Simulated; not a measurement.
The numbers below are computed, except where a source is named.
Species: Zn11+. Configuration: [Ar] 3d1 (the NIST ground configuration). Code: a radial shooting solver on a logarithmic mesh with Libxc functionals. Model: Dirac Kohn-Sham, PBE, spin-unpolarised, spherical densities, finite nucleus; open shells fill j = l - 1/2 first; Fermi nuclear charge, rms radius 3.9283 fm.

Normalised radial functions P(r) = r R(r) (large component), r in bohr:

```
   r/bohr * 2p3/2, o 3p1/2, + 4s1/2 (the largest magnitude, 2.18, reaches the edge; | marks zero, & curves that meet)
 0.002753                             &+
 0.003528                             &+
 0.004521                             &+
 0.005793                             &+
 0.007423                             & +
 0.009437                             o*+
  0.01209                             |&+
   0.0155                             |o*+
  0.01986                             |o &
  0.02545                             | o+*
  0.03261                             |  &  *
  0.04179                             | + o    *
  0.05355                             |+    o      *
  0.06862                             +      o         *
  0.08794                           + |        o           *
   0.1127                         +   |         o              *
   0.1444                        +    |        o                 *
   0.1836                        +    |     o                   *
   0.2352                           + |o                    *
   0.3015                       o     |  +            *
   0.3863                o            |      +  *
    0.495            o                |   *   +
   0.6344            o                | * +
   0.8129                 o       +   *
    1.042                  +   o      *
    1.335                +         o  *
    1.711                    +       o*
    2.192                         +   &
    2.809                            +&
      3.6                             &
```

2p3/2: eigenvalue -1324.1 eV, 0 radial nodes, <r> = 0.199 bohr, 90 % of the charge inside 0.324 bohr. 3p1/2: eigenvalue -367.39 eV, 1 radial node at r = 0.244 bohr, <r> = 0.612 bohr, 90 % of the charge inside 0.916 bohr. 4s1/2 (empty): eigenvalue -179.10 eV, 3 radial nodes at r = 0.0646, 0.262, 0.721 bohr, <r> = 1.30 bohr, 90 % of the charge inside 1.84 bohr.

Run time: the calculation behind this took 0.07 s of wall time on one thread (processor not recorded).
